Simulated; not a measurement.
Reactions of B2FH3Si (`FB1B[SiH2]1`).

Computed with an electronic-structure code on PBE0-D4/def2-TZVP structures; ΔE is electronic, products minus reactants. CBS: MP2 limit from def2 TZ/QZ plus the TZ coupled-cluster correction, frozen cores. This one scheme is used for every species. For Ga outer-core shells are correlated without core-valence functions, which leaves a few kJ/mol of doubt a bond. Scalar relativity is left out up to krypton. One conformer a species, not always the lowest.

**Question.** Order these by ΔE at CCSD(T)/CBS, lowest first. (Best estimate.)
A. `FB1B[SiH2]1` + `CO[Si](N)(F)[SiH3]` → `[SiH3]B1B[SiH2]1` + `CO[Si](N)(F)F`
B. `FB1B[SiH2]1` + `O[BH][GaH2]` → `[GaH2][B]1B[SiH2]1` + `OBF`
C. `FB1B[SiH2]1` + `[SiH3]Cl` → `B1B[SiH2]1` + `F[SiH2]Cl`
D. `FB1B[SiH2]1` + `NB(S)S` → `NB1B[SiH2]1` + `FB(S)S`
E. `FB1B[SiH2]1` + `C[CH2][Zn][CH3]` → `CB1B[SiH2]1` + `[CH3][Zn][CH2]F`

**Answer.** B (-23.7 kcal/mol), A (-17.2 kcal/mol), C (-5.0 kcal/mol), D (-0.7 kcal/mol), E (+40.7 kcal/mol).

Largest T1 diagnostic: 0.016, for `FB1B[SiH2]1`.

Wall times of runs on species here: PBE0-D4/def2-TZVP vibrational analysis (14 runs), 13 s to 4.7 min each. They ran on 2 to 4 threads of various AMD EPYC, Arm Neoverse and Intel Xeon processors (where recorded), plus one NVIDIA H100 GPU for one of the runs. Some shared hosts and GPUs; development build.
